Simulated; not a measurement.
The numbers below are computed, except where a source is named.
Species: Rg I. Configuration: [Rn] 5f14 6d10 7s1 (a chosen configuration; the ground configuration is not known). Code: a radial shooting solver on a logarithmic mesh with Libxc functionals. Model: Dirac Kohn-Sham, B86b exchange with PBE correlation, spin-unpolarised, spherical densities, finite nucleus; Fermi nuclear charge, rms radius 6.05 fm (estimated from 0.836 A^(1/3) + 0.57 fm).

X-ray form factor f0, the Fourier transform of the density (f0(0) = 111):

sin(theta)/lambda (1/angstrom),f0 (electrons)
0.05,109.594
0.1,105.855
0.15,100.804
0.2,95.334
0.25,89.962
0.3,84.908
0.4,75.932
0.5,68.337
0.6,61.888
0.8,51.691
1,44.222
1.25,37.478
1.5,32.434
2,24.643

Run time: the calculation behind this took 0.49 s (wall time) on one thread of Intel Xeon Platinum 8259CL. The host was shared with other jobs, which can slow a run.
